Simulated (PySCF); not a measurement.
Orbital gap (eV) of eight silicon and germanium compounds: PBE beside B3LYP, computed with PySCF for isolated molecules in the bases named; differences from unrounded values. The eight are the first of their class met in an unordered collection, after screening for sound electronic states; none was chosen by its value. Each molecule has one DFT geometry for both levels.

```json
[
 {"molecule": "C3H4ClFSi, SMILES FC=C=C([SiH3])Cl", "basis": "def2-TZVP", "B3LYP": "6.09", "PBE": "4.36", "difference": "-1.73"},
 {"molecule": "CH₁₂OSi₄, SMILES [Si@@H]([SiH2][SiH3])(O)C[SiH3]", "basis": "def2-TZVP", "B3LYP": "6.94", "PBE": "5.38", "difference": "-1.56"},
 {"molecule": "C3H7NOSi, SMILES N#CCCO[SiH3]", "basis": "def2-TZVP", "B3LYP": "8.08", "PBE": "6.12", "difference": "-1.96"},
 {"molecule": "C3H6OSi, SMILES C=CC(=O)[SiH3]", "basis": "def2-TZVP", "B3LYP": "4.28", "PBE": "2.27", "difference": "-2.01"},
 {"molecule": "C3H8N2Si, SMILES C[Si@]1(N)C=NC1", "basis": "def2-TZVP", "B3LYP": "5.54", "PBE": "3.56", "difference": "-1.98"},
 {"molecule": "C₃H₁₀Si₃, SMILES C[SiH2][SiH2]C#C[SiH3]", "basis": "def2-TZVP", "B3LYP": "6.50", "PBE": "4.91", "difference": "-1.59"},
 {"molecule": "CH4ClFOSi2, SMILES [Si@H]1(Cl)CO[Si@@H]1F", "basis": "def2-TZVP", "B3LYP": "6.55", "PBE": "4.83", "difference": "-1.72"},
 {"molecule": "Si(Cl)(OH)(NH2)2 (ClH₅N₂OSi), SMILES N[Si](N)(O)Cl", "basis": "def2-TZVP", "B3LYP": "7.81", "PBE": "6.07", "difference": "-1.73"}
]
```

PBE lies below B3LYP in 8 and above it in 0 of the eight; the mean signed difference is -1.79 and the largest -2.01 eV.
